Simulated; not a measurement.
Q: The mean radii <r> (bohr) of the occupied orbitals of an atom or ion are listed with their occupations. All-electron calculation, scalar-relativistic Kohn-Sham, BLYP, spin-polarised, spherical densities, point nucleus. Program: a radial shooting solver on a logarithmic mesh with Libxc functionals.

orbital  occ.      <r>
1s down     1  0.01277
1s up       1  0.01277
2s up       1  0.05362
2s down     1  0.05362
2p up       3  0.05065
2p down     3  0.05065
3s up       1   0.1385
3s down     1   0.1385
3p up       3   0.1439
3p down     3   0.1439
3d up       5   0.1312
3d down     5   0.1312
4s up       1   0.2986
4s down     1   0.2986
4p up       3   0.3238
4p down     3   0.3238
4d up       5   0.3351
4d down     5   0.3351
4f up       7   0.3276
4f down     7   0.3275
5s up       1   0.6135
5s down     1   0.6121
5p up       3   0.6937
5p down     3   0.6919
5d up       5   0.8076
5d down     5   0.8056
6s up       1    1.351
6s down     1    1.363
6p up       3    1.692
6p down     3    1.724
5f up       7    1.257
5f down     1    1.315

Name the element and its charge. Open shells, if any, are filled with parallel spins first.

A: Z = 96, curium, charge +2: Cm2+ in [Rn] 5f8. The 1s radius gives Z: for a bare nucleus <r> = (2 gamma + 1)/(2Z) with gamma = sqrt(1 - (Z/c)^2), 0.01264 bohr for Z = 96, and screening makes it slightly larger (0.01277 here). The occupations add up to 94, and the charge is Z minus that.

The run behind this took 0.43 s on one thread (processor not recorded).
